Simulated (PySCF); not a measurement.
PySCF input for AlCl4, SMILES [Cl][Al-]([Cl])([Cl])[Cl], charge -1, CAM-B3LYP/def2-SVPD. Coordinates come from a B3LYP-D3(BJ)/def2-SVPD optimisation.

```python
import numpy as np
from pyscf import gto, scf, dft, lo
from pyscf.data import radii
from pyscf.prop.polarizability import rks as pol

mol = gto.M(
    atom='''
    Cl   -1.25922712    1.25922713   -1.25922713
    Al   -0.00000000    0.00000000   -0.00000000
    Cl    1.25922713    1.25922713    1.25922712
    Cl    1.25922713   -1.25922713   -1.25922712
    Cl   -1.25922713   -1.25922712    1.25922713
    ''',
    basis='def2-SVPD',
    charge=-1,
    spin=0,
    symmetry=True,
    max_memory=1600,
    verbose=4,
)
mf = dft.RKS(mol, xc='cam-b3lyp').density_fit(auxbasis='def2-universal-jkfit')
mf.grids.level = 3
mf.conv_tol = 1e-10
mf.max_cycle = 100
mf.kernel()
mf.analyze()

# [left out here: the lines that compute and print the populations, bond orders and multipoles]
```

Log of the run:

```
PySCF version 2.14.0

[INPUT] verbose = 4
[INPUT] num. atoms = 5
[INPUT] num. electrons = 82
[INPUT] charge = -1
[INPUT] spin (= nelec alpha-beta = 2S) = 0
[INPUT] symmetry True subgroup None
[INPUT] Mole.unit = angstrom
[INPUT] Symbol           X                Y                Z      unit          X                Y                Z       unit  Magmom
[INPUT]  1 Cl    -1.259227120000   1.259227130000  -1.259227130000 AA   -2.379594385425   2.379594404322  -2.379594404322 Bohr   0.0
[INPUT]  2 Al     0.000000000000   0.000000000000   0.000000000000 AA    0.000000000000   0.000000000000   0.000000000000 Bohr   0.0
[INPUT]  3 Cl     1.259227130000   1.259227130000   1.259227120000 AA    2.379594404322   2.379594404322   2.379594385425 Bohr   0.0
[INPUT]  4 Cl     1.259227130000  -1.259227130000  -1.259227120000 AA    2.379594404322  -2.379594404322  -2.379594385425 Bohr   0.0
[INPUT]  5 Cl    -1.259227130000  -1.259227120000   1.259227130000 AA   -2.379594404322  -2.379594385425   2.379594404322 Bohr   0.0

nuclear repulsion = 472.11374265536
point group symmetry = Td, use subgroup D2
symmetry origin: [3.96609183e-09 3.96609183e-09 0.00000000e+00]
symmetry axis x: [ 1.00000000e+00 -2.64712620e-09 -8.91408572e-17]
symmetry axis y: [ 2.6471262e-09  1.0000000e+00 -2.6471262e-09]
symmetry axis z: [9.61481343e-17 2.64712620e-09 1.00000000e+00]
num. orbitals of irrep A = 36
num. orbitals of irrep B1 = 32
num. orbitals of irrep B2 = 32
num. orbitals of irrep B3 = 32
number of shells = 54
number of NR pGTOs = 222
number of NR cGTOs = 132
basis = def2-SVPD
ecp = {}


[settings echo left out]
init E= -2082.9897201255
HOMO (B1) = -0.404559351616518  LUMO (A) = -0.0391941358174273  gap/eV = 9.94209
cycle= 1 E= -2083.01033422379  delta_E= -0.0206  |g|= 0.428  |ddm|= 2.73
HOMO (B1) = -0.180820905466206  LUMO (A) = 0.140168111303395  gap/eV = 8.73456
cycle= 2 E= -2083.03519708274  delta_E= -0.0249  |g|= 0.354  |ddm|= 1.37
[...]
MO #35 (A #11), energy= -0.24733093056535 occ= 2
MO #36 (B1 #9), energy= -0.238141997358097 occ= 2
MO #37 (B2 #9), energy= -0.238141997383477 occ= 2
MO #38 (B3 #9), energy= -0.238141997383474 occ= 2
MO #39 (B1 #10), energy= -0.21755846070217 occ= 2
MO #40 (B2 #10), energy= -0.217558460747532 occ= 2
MO #41 (B3 #10), energy= -0.217558460747535 occ= 2
MO #42 (A #12), energy= 0.136140206592803 occ= 0
MO #43 (B1 #11), energy= 0.185447349404881 occ= 0
MO #44 (B2 #11), energy= 0.185447349401208 occ= 0
MO #45 (B3 #11), energy= 0.18544734940126 occ= 0
MO #46 (A #13), energy= 0.214414279948543 occ= 0
MO #47 (A #14), energy= 0.214414280065615 occ= 0
MO #48 (A #15), energy= 0.21753345166361 occ= 0
MO #49 (B1 #12), energy= 0.22539904826196 occ= 0
MO #50 (B2 #12), energy= 0.225399048390449 occ= 0
MO #51 (B3 #12), energy= 0.225399048390451 occ= 0
MO #52 (A #16), energy= 0.247044707381576 occ= 0
MO #53 (B1 #13), energy= 0.252874097641543 occ= 0
MO #54 (B2 #13), energy= 0.252874097728659 occ= 0
MO #55 (B3 #13), energy= 0.252874097728644 occ= 0
MO #56 (B1 #14), energy= 0.288924093021519 occ= 0
MO #57 (B2 #14), energy= 0.288924093023547 occ= 0
MO #58 (B3 #14), energy= 0.288924093023519 occ= 0
MO #59 (B1 #15), energy= 0.316574316212122 occ= 0
MO #60 (B2 #15), energy= 0.316574316348342 occ= 0
MO #61 (B3 #15), energy= 0.316574316348377 occ= 0
MO #62 (A #17), energy= 0.353098464992023 occ= 0
MO #63 (A #18), energy= 0.353098465363818 occ= 0
MO #64 (A #19), energy= 0.354937973829508 occ= 0
MO #65 (B1 #16), energy= 0.360508658904379 occ= 0
MO #66 (B2 #16), energy= 0.36050865889214 occ= 0
MO #67 (B3 #16), energy= 0.360508658892015 occ= 0
MO #68 (A #20), energy= 0.44431343949287 occ= 0
MO #69 (A #21), energy= 0.444313439622249 occ= 0
MO #70 (B1 #17), energy= 0.452393738500422 occ= 0
MO #71 (B2 #17), energy= 0.452393738792686 occ= 0
MO #72 (B3 #17), energy= 0.452393738792684 occ= 0
MO #73 (B2 #18), energy= 0.467541429444769 occ= 0
MO #74 (B3 #18), energy= 0.467541429444751 occ= 0
MO #75 (B1 #18), energy= 0.467541429553718 occ= 0
MO #76 (A #22), energy= 0.469111422582575 occ= 0
MO #77 (A #23), energy= 0.501544834454671 occ= 0
MO #78 (A #24), energy= 0.501544834824481 occ= 0
MO #79 (B1 #19), energy= 0.508587160947287 occ= 0
MO #80 (B2 #19), energy= 0.508587160880523 occ= 0
MO #81 (B3 #19), energy= 0.508587160880569 occ= 0
MO #82 (B1 #20), energy= 0.560279850578164 occ= 0
MO #83 (B2 #20), energy= 0.560279850775679 occ= 0
MO #84 (B3 #20), energy= 0.560279850775656 occ= 0
MO #85 (B1 #21), energy= 0.570015346452103 occ= 0
MO #86 (B2 #21), energy= 0.570015346216119 occ= 0
MO #87 (B3 #21), energy= 0.570015346216096 occ= 0
MO #88 (A #25), energy= 0.658353096004066 occ= 0
MO #89 (B1 #22), energy= 0.75765246008549 occ= 0
MO #90 (B2 #22), energy= 0.757652460227737 occ= 0
MO #91 (B3 #22), energy= 0.757652460227669 occ= 0
MO #92 (A #26), energy= 0.837775083990475 occ= 0
MO #93 (A #27), energy= 0.837775084104165 occ= 0
MO #94 (B1 #23), energy= 0.86057418414939 occ= 0
MO #95 (B2 #23), energy= 0.860574184182996 occ= 0
MO #96 (B3 #23), energy= 0.860574184182961 occ= 0
MO #97 (B1 #24), energy= 1.04694644266409 occ= 0
MO #98 (B2 #24), energy= 1.04694644264749 occ= 0
MO #99 (B3 #24), energy= 1.04694644264748 occ= 0
MO #100 (A #28), energy= 1.12778302235012 occ= 0
MO #101 (B1 #25), energy= 1.20691526989493 occ= 0
MO #102 (B2 #25), energy= 1.20691526997086 occ= 0
MO #103 (B3 #25), energy= 1.20691526997086 occ= 0
MO #104 (A #29), energy= 1.21641132720551 occ= 0
MO #105 (A #30), energy= 1.2164113273565 occ= 0
MO #106 (B1 #26), energy= 1.21739075322407 occ= 0
MO #107 (B2 #26), energy= 1.2173907536501 occ= 0
MO #108 (B3 #26), energy= 1.21739075365009 occ= 0
MO #109 (B1 #27), energy= 1.21871108049293 occ= 0
MO #110 (B2 #27), energy= 1.2187110806411 occ= 0
MO #111 (B3 #27), energy= 1.21871108064109 occ= 0
MO #112 (B1 #28), energy= 1.24397862847982 occ= 0
MO #113 (B2 #28), energy= 1.24397862842412 occ= 0
MO #114 (B3 #28), energy= 1.24397862842412 occ= 0
MO #115 (A #31), energy= 1.25379675783688 occ= 0
MO #116 (A #32), energy= 1.26840309076938 occ= 0
MO #117 (A #33), energy= 1.26840309102132 occ= 0
MO #118 (B1 #29), energy= 1.32260676600181 occ= 0
MO #119 (B2 #29), energy= 1.32260676560958 occ= 0
MO #120 (B3 #29), energy= 1.32260676560958 occ= 0
MO #121 (B2 #30), energy= 1.3859029624829 occ= 0
MO #122 (B3 #30), energy= 1.38590296248291 occ= 0
MO #123 (B1 #30), energy= 1.38590296274382 occ= 0
MO #124 (B1 #31), energy= 1.42280107035189 occ= 0
MO #125 (B2 #31), energy= 1.42280106970328 occ= 0
MO #126 (B3 #31), energy= 1.42280106970323 occ= 0
MO #127 (A #34), energy= 1.43393087728625 occ= 0
MO #128 (A #35), energy= 1.43393087781313 occ= 0
MO #129 (A #36), energy= 1.70925740133662 occ= 0
MO #130 (B1 #32), energy= 1.71438057509832 occ= 0
MO #131 (B2 #32), energy= 1.71438057526424 occ= 0
MO #132 (B3 #32), energy= 1.71438057526417 occ= 0
 ** Mulliken pop on meta-lowdin orthogonal AOs  **
 ** Mulliken pop  **
pop of  0 Cl 1s           2.00000
pop of  0 Cl 2s           1.99981
pop of  0 Cl 3s           1.84298
pop of  0 Cl 4s           0.00210
pop of  0 Cl 5s           0.00117
pop of  0 Cl 2px          1.99992
pop of  0 Cl 2py          1.99992
pop of  0 Cl 2pz          1.99992
pop of  0 Cl 3px          1.86039
pop of  0 Cl 3py          1.86039
pop of  0 Cl 3pz          1.86039
pop of  0 Cl 4px          0.00172
pop of  0 Cl 4py          0.00172
pop of  0 Cl 4pz          0.00172
pop of  0 Cl 5px          0.00039
pop of  0 Cl 5py          0.00039
pop of  0 Cl 5pz          0.00039
pop of  0 Cl 3dxy         0.00286
pop of  0 Cl 3dyz         0.00286
pop of  0 Cl 3dz^2        0.00116
pop of  0 Cl 3dxz         0.00286
pop of  0 Cl 3dx2-y2      0.00116
pop of  0 Cl 4dxy         0.00053
pop of  0 Cl 4dyz         0.00053
pop of  0 Cl 4dz^2        0.00022
pop of  0 Cl 4dxz         0.00053
pop of  0 Cl 4dx2-y2      0.00022
pop of  1 Al 1s           1.99998
pop of  1 Al 2s           1.99962
pop of  1 Al 3s           0.68900
pop of  1 Al 4s           0.01445
pop of  1 Al 5s           0.00006
pop of  1 Al 2px          1.99982
pop of  1 Al 2py          1.99982
pop of  1 Al 2pz          1.99982
pop of  1 Al 3px          0.47479
pop of  1 Al 3py          0.47479
pop of  1 Al 3pz          0.47479
pop of  1 Al 4px          0.01137
pop of  1 Al 4py          0.01137
pop of  1 Al 4pz          0.01137
pop of  1 Al 3dxy         0.01106
pop of  1 Al 3dyz         0.01106
pop of  1 Al 3dz^2        0.00965
pop of  1 Al 3dxz         0.01106
pop of  1 Al 3dx2-y2      0.00965
pop of  1 Al 4dxy         0.00052
pop of  1 Al 4dyz         0.00052
pop of  1 Al 4dz^2        0.00000
pop of  1 Al 4dxz         0.00052
pop of  1 Al 4dx2-y2      0.00000
pop of  2 Cl 1s           2.00000
pop of  2 Cl 2s           1.99981
pop of  2 Cl 3s           1.84298
pop of  2 Cl 4s           0.00210
pop of  2 Cl 5s           0.00117
pop of  2 Cl 2px          1.99992
pop of  2 Cl 2py          1.99992
pop of  2 Cl 2pz          1.99992
pop of  2 Cl 3px          1.86039
pop of  2 Cl 3py          1.86039
pop of  2 Cl 3pz          1.86039
pop of  2 Cl 4px          0.00172
pop of  2 Cl 4py          0.00172
pop of  2 Cl 4pz          0.00172
pop of  2 Cl 5px          0.00039
pop of  2 Cl 5py          0.00039
pop of  2 Cl 5pz          0.00039
pop of  2 Cl 3dxy         0.00286
pop of  2 Cl 3dyz         0.00286
pop of  2 Cl 3dz^2        0.00116
pop of  2 Cl 3dxz         0.00286
pop of  2 Cl 3dx2-y2      0.00116
pop of  2 Cl 4dxy         0.00053
pop of  2 Cl 4dyz         0.00053
pop of  2 Cl 4dz^2        0.00022
pop of  2 Cl 4dxz         0.00053
pop of  2 Cl 4dx2-y2      0.00022
pop of  3 Cl 1s           2.00000
pop of  3 Cl 2s           1.99981
pop of  3 Cl 3s           1.84298
pop of  3 Cl 4s           0.00210
pop of  3 Cl 5s           0.00117
pop of  3 Cl 2px          1.99992
pop of  3 Cl 2py          1.99992
pop of  3 Cl 2pz          1.99992
pop of  3 Cl 3px          1.86039
pop of  3 Cl 3py          1.86039
pop of  3 Cl 3pz          1.86039
pop of  3 Cl 4px          0.00172
pop of  3 Cl 4py          0.00172
pop of  3 Cl 4pz          0.00172
pop of  3 Cl 5px          0.00039
pop of  3 Cl 5py          0.00039
pop of  3 Cl 5pz          0.00039
pop of  3 Cl 3dxy         0.00286
pop of  3 Cl 3dyz         0.00286
pop of  3 Cl 3dz^2        0.00116
pop of  3 Cl 3dxz         0.00286
pop of  3 Cl 3dx2-y2      0.00116
pop of  3 Cl 4dxy         0.00053
pop of  3 Cl 4dyz         0.00053
pop of  3 Cl 4dz^2        0.00022
pop of  3 Cl 4dxz         0.00053
pop of  3 Cl 4dx2-y2      0.00022
pop of  4 Cl 1s           2.00000
pop of  4 Cl 2s           1.99981
pop of  4 Cl 3s           1.84298
pop of  4 Cl 4s           0.00210
pop of  4 Cl 5s           0.00117
pop of  4 Cl 2px          1.99992
pop of  4 Cl 2py          1.99992
pop of  4 Cl 2pz          1.99992
pop of  4 Cl 3px          1.86039
pop of  4 Cl 3py          1.86039
pop of  4 Cl 3pz          1.86039
pop of  4 Cl 4px          0.00172
pop of  4 Cl 4py          0.00172
pop of  4 Cl 4pz          0.00172
pop of  4 Cl 5px          0.00039
pop of  4 Cl 5py          0.00039
pop of  4 Cl 5pz          0.00039
pop of  4 Cl 3dxy         0.00286
pop of  4 Cl 3dyz         0.00286
pop of  4 Cl 3dz^2        0.00116
pop of  4 Cl 3dxz         0.00286
pop of  4 Cl 3dx2-y2      0.00116
pop of  4 Cl 4dxy         0.00053
pop of  4 Cl 4dyz         0.00053
pop of  4 Cl 4dz^2        0.00022
pop of  4 Cl 4dxz         0.00053
pop of  4 Cl 4dx2-y2      0.00022
 [note: PySCF takes these on meta-Lowdin orbitals]
 ** Mulliken atomic charges  **
charge of    0Cl =     -0.44623
charge of    1Al =      0.78492
charge of    2Cl =     -0.44623
charge of    3Cl =     -0.44623
charge of    4Cl =     -0.44623

WARN: System has nonzero charge -1; the dipole moment is origin-dependent.
Location of origin: [0. 0. 0.]

Dipole moment(X, Y, Z, Debye): -0.00000, -0.00000,  0.00000
Mulliken charges [-0.7227  1.8908 -0.7227 -0.7227 -0.7227] spin [0. 0. 0. 0. 0.]
lowdin charges [-0.2048 -0.1808 -0.2048 -0.2048 -0.2048] spin [0. 0. 0. 0. 0.]
meta_lowdin charges [-0.4462  0.7849 -0.4462 -0.4462 -0.4462] spin [0. 0. 0. 0. 0.]
IAO charges [-0.4616  0.8463 -0.4616 -0.4616 -0.4616] spin [0. 0. 0. 0. 0.]
bond order Cl1-Al2: Mayer 0.468, Wiberg (Lowdin) 1.394
bond order Cl1-Cl3: Mayer 0.074, Wiberg (Lowdin) 0.184
bond order Al2-Cl3: Mayer 0.468, Wiberg (Lowdin) 1.394
bond order Cl1-Cl4: Mayer 0.074, Wiberg (Lowdin) 0.184
bond order Al2-Cl4: Mayer 0.468, Wiberg (Lowdin) 1.394
bond order Cl3-Cl4: Mayer 0.074, Wiberg (Lowdin) 0.184
bond order Cl1-Cl5: Mayer 0.074, Wiberg (Lowdin) 0.184
bond order Al2-Cl5: Mayer 0.468, Wiberg (Lowdin) 1.394
bond order Cl3-Cl5: Mayer 0.074, Wiberg (Lowdin) 0.184
bond order Cl4-Cl5: Mayer 0.074, Wiberg (Lowdin) 0.184
dipole / D [-0. -0. -0.] traceless quadrupole (Buckingham) / D A [[-0.  0.  0.]
 [ 0. -0.  0.]
 [ 0.  0.  0.]]
ESP charges [-0.4126  0.6503 -0.4126 -0.4126 -0.4126]
Isotropic polarizability 87.4558035854
Polarizability anisotropy 5.9941221766e-08
```

The calculation finished and met its thresholds.
